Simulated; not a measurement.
`CCCCCC(C)C` + `CN[Si](O)(F)Cl` → `CN[Si](F)(Cl)OC` + `CCCCCCC`  (substitution at a C–C bond)

Program: an electronic-structure code. Geometries: PBE0-D4/def2-TZVP. ΔE: electronic, gas phase. CBS: MP2 limit from def2 TZ/QZ plus the TZ coupled-cluster correction, frozen cores. Functionals use def2-TZVPP. B3LYP here is the variant with VWN-RPA as its local correlation; programs differ in this. One conformer a species, not always the lowest.

CCSD(T)/CBS gives +61.5 kJ/mol.

**Question.** Another level gave +56.9 kJ/mol. Which?
A. HF/def2-TZVPP
B. B3LYP-D4/def2-TZVPP
C. B3LYP/def2-TZVPP
D. r2SCAN-D4/def2-TZVPP

**Answer.** D. r2SCAN-D4 56.9, B3LYP 45.0, B3LYP-D4 49.4, HF/def2-TZVPP 40.0 kJ/mol.

Largest T1 diagnostic among the species: 0.010.

In def2-TZVPP, CCSD(T) changes the Hartree–Fock value by +20.0 kJ/mol (the triples alone add +2.1 kJ/mol) and MP2 changes it by +27.0 kJ/mol. The D4 term adds +4.4 kJ/mol with B3LYP and +2.4 kJ/mol with PBE0; it sums over pairs of atoms, weighted by their polarisabilities, and B3LYP, whose exchange is more repulsive, gets the larger term.

CCSD(T)/CBS has its own doubt, a few kJ/mol and more with outer-core shells, so smaller differences from it don't rank the levels.

Wall-clock times of runs on species here: PBE0-D4/def2-TZVP relaxation (4 runs), 17 to 47 s each. They ran on 2 to 6 threads of AMD EPYC 7R13 or Arm Neoverse V2 (where recorded), plus one NVIDIA H100 GPU for 3 of the runs. Some shared hosts and GPUs; development build.
